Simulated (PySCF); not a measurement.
A GIAO shielding run with PySCF 2.14.0 with density-fitted response routines (density fitting, non-relativistic, gas phase) on `N[CH2][GeH]1[CH2]CC[CH2]1`, C5H13GeN:

```
$ OMP_NUM_THREADS=1 python probes_run.py task.json out

{"job": {"kind": "nmr", "xc": "B97-2", "basis": "pcSseg-1", "pop": false}, "charge": 0, "multiplicity": 1}
N      3.144907     0.696346     0.155651
C      2.136084    -0.299326     0.489760
Ge     0.588197    -0.349945    -0.735650
C     -0.534485     1.272264    -0.607124
C     -1.960476     0.709292    -0.545980
C     -1.973742    -0.584793     0.274683
C     -0.908904    -1.550420    -0.261496
H      3.497974     0.544514    -0.787513
H      2.738254     1.630165     0.154838
H      1.770942    -0.115124     1.514100
H      2.606001    -1.296439     0.521962
H      1.132492    -0.581862    -2.168117
H     -0.285631     1.802864     0.328173
H     -0.395452     1.983046    -1.434237
H     -2.674230     1.442950    -0.134743
H     -2.307289     0.481720    -1.570309
H     -2.978339    -1.040432     0.272515
H     -1.749527    -0.338704     1.328559
H     -1.263340    -2.062882    -1.170538
H     -0.634793    -2.328598     0.466195
```

Hardware: 1 thread of an Arm Neoverse N1, shared host. The job also computes ring-centre shieldings.

Task: How large is the calculation?

Result: 82 electrons, 208 basis functions and 1145 auxiliary functions.

Task: How long does it take, and how much memory does it need?

Result: 71 s of wall time, with 11 SCF cycles and 4 response iterations; peak memory 1 GiB. Times on a shared host scatter by some tens of per cent.

Task: And these other runs on the same molecule and hardware: GIAO shielding at PBE0/pcSseg-1?

Result: PBE0/pcSseg-1: 208 functions, 62 s.
